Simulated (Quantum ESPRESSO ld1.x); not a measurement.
U II, 91 electrons, occupied as [Rn] 5f2 6d1 7s2 (not the ground configuration). Calculated with ld1.x of Quantum ESPRESSO 7.5: Dirac Kohn-Sham, PBEsol, spin-unpolarised, spherical densities, point nucleus; open shells fill j = l - 1/2 first.

X-ray form factor f0, the Fourier transform of the density (f0(0) = 91):

sin(theta)/lambda (1/angstrom),f0 (electrons)
0.05,89.502
0.1,85.803
0.15,81.308
0.2,76.818
0.25,72.548
0.3,68.544
0.4,61.426
0.5,55.432
0.6,50.293
0.8,41.884
1,35.440
1.25,29.242
1.5,24.354
2,17.739

Run time: the run behind this took 2.5 s of wall time on one thread (processor not recorded).
